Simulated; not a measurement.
Species: Cf II. Configuration: [Rn] 5f8 6d2 7s1 (not the ground configuration).

Method: Dirac Kohn-Sham, PBE, spin-unpolarised, spherical densities, finite nucleus; open shells fill j = l - 1/2 first; Fermi nuclear charge, rms radius 5.84 fm (estimated from 0.836 A^(1/3) + 0.57 fm); computed with a radial shooting solver on a logarithmic mesh with Libxc functionals.

Energy parts (eV):
total: -900016.76
kinetic: 1142394.08
electron-nucleus: -2358994.16
Hartree: 331237.57
exchange-correlation: -14654.25

Orbitals (lengths in bohr, moments of r in powers of bohr; r(max) is where P^2 peaks):
1s1/2: occ. 2; eigenvalue (eV) -135122.5; <1/r> 137.7; r(max) 0.007213; <r> 0.01240; <r^4> 1.392e-07
2s1/2: occ. 2; eigenvalue (eV) -25874.62; <1/r> 35.37; r(max) 0.04398; <r> 0.05117; <r^4> 0.00001824
2p1/2: occ. 2; eigenvalue (eV) -25041.31; <1/r> 35.41; r(max) 0.03075; <r> 0.04100; <r^4> 0.00001018
2p3/2: occ. 4; eigenvalue (eV) -19775.64; <1/r> 24.53; r(max) 0.04050; <r> 0.05209; <r^4> 0.00002157
3s1/2: occ. 2; eigenvalue (eV) -6673.456; <1/r> 12.77; r(max) 0.1246; <r> 0.1336; <r^4> 0.0006474
3p1/2: occ. 2; eigenvalue (eV) -6284.803; <1/r> 12.70; r(max) 0.1148; <r> 0.1250; <r^4> 0.0005409
3p3/2: occ. 4; eigenvalue (eV) -5051.572; <1/r> 9.808; r(max) 0.1340; <r> 0.1448; <r^4> 0.0009325
3d3/2: occ. 4; eigenvalue (eV) -4436.307; <1/r> 9.712; r(max) 0.1025; <r> 0.1244; <r^4> 0.0005802
3d5/2: occ. 6; eigenvalue (eV) -4195.712; <1/r> 9.171; r(max) 0.1075; <r> 0.1301; <r^4> 0.0006750
4s1/2: occ. 2; eigenvalue (eV) -1772.844; <1/r> 5.481; r(max) 0.2764; <r> 0.2887; <r^4> 0.01272
4p1/2: occ. 2; eigenvalue (eV) -1592.590; <1/r> 5.376; r(max) 0.2716; <r> 0.2858; <r^4> 0.01271
4p3/2: occ. 4; eigenvalue (eV) -1260.900; <1/r> 4.387; r(max) 0.3081; <r> 0.3239; <r^4> 0.02064
4d3/2: occ. 4; eigenvalue (eV) -974.8648; <1/r> 4.213; r(max) 0.2949; <r> 0.3182; <r^4> 0.02086
4d5/2: occ. 6; eigenvalue (eV) -915.3254; <1/r> 4.022; r(max) 0.3050; <r> 0.3293; <r^4> 0.02373
4f5/2: occ. 6; eigenvalue (eV) -538.5740; <1/r> 3.778; r(max) 0.2556; <r> 0.3131; <r^4> 0.02273
4f7/2: occ. 8; eigenvalue (eV) -522.2549; <1/r> 3.707; r(max) 0.2600; <r> 0.3184; <r^4> 0.02417
5s1/2: occ. 2; eigenvalue (eV) -416.0316; <1/r> 2.478; r(max) 0.5649; <r> 0.5899; <r^4> 0.2115
5p1/2: occ. 2; eigenvalue (eV) -342.3918; <1/r> 2.369; r(max) 0.5771; <r> 0.6085; <r^4> 0.2457
5p3/2: occ. 4; eigenvalue (eV) -257.9557; <1/r> 1.994; r(max) 0.6501; <r> 0.6884; <r^4> 0.4023
5d3/2: occ. 4; eigenvalue (eV) -149.6355; <1/r> 1.777; r(max) 0.6907; <r> 0.7549; <r^4> 0.6263
5d5/2: occ. 6; eigenvalue (eV) -137.0007; <1/r> 1.702; r(max) 0.7136; <r> 0.7821; <r^4> 0.7231
5f5/2: occ. 6; eigenvalue (eV) -19.2926; <1/r> 1.212; r(max) 0.8518; <r> 1.095; <r^4> 4.295
5f7/2: occ. 2; eigenvalue (eV) -17.4924; <1/r> 1.179; r(max) 0.8684; <r> 1.126; <r^4> 4.948
6s1/2: occ. 2; eigenvalue (eV) -69.1449; <1/r> 1.051; r(max) 1.179; <r> 1.283; <r^4> 4.853
6p1/2: occ. 2; eigenvalue (eV) -46.7715; <1/r> 0.9380; r(max) 1.274; <r> 1.420; <r^4> 7.628
6p3/2: occ. 4; eigenvalue (eV) -32.6683; <1/r> 0.7751; r(max) 1.474; <r> 1.669; <r^4> 14.85
6d3/2: occ. 2; eigenvalue (eV) -9.2149; <1/r> 0.5050; r(max) 1.988; <r> 2.543; <r^4> 102.8
6d5/2: occ. 0; eigenvalue (eV) -8.3498; <1/r> 0.4732; r(max) 2.103; <r> 2.704; <r^4> 132.2
7s1/2: occ. 1; eigenvalue (eV) -10.6722; <1/r> 0.3744; r(max) 2.946; <r> 3.361; <r^4> 239.2

The highest occupied level is 6d3/2 at -9.215 eV. The electron density at the nucleus is 1.028e+07 e/bohr^3.

The run behind this took 0.19 s on one thread (processor not recorded).
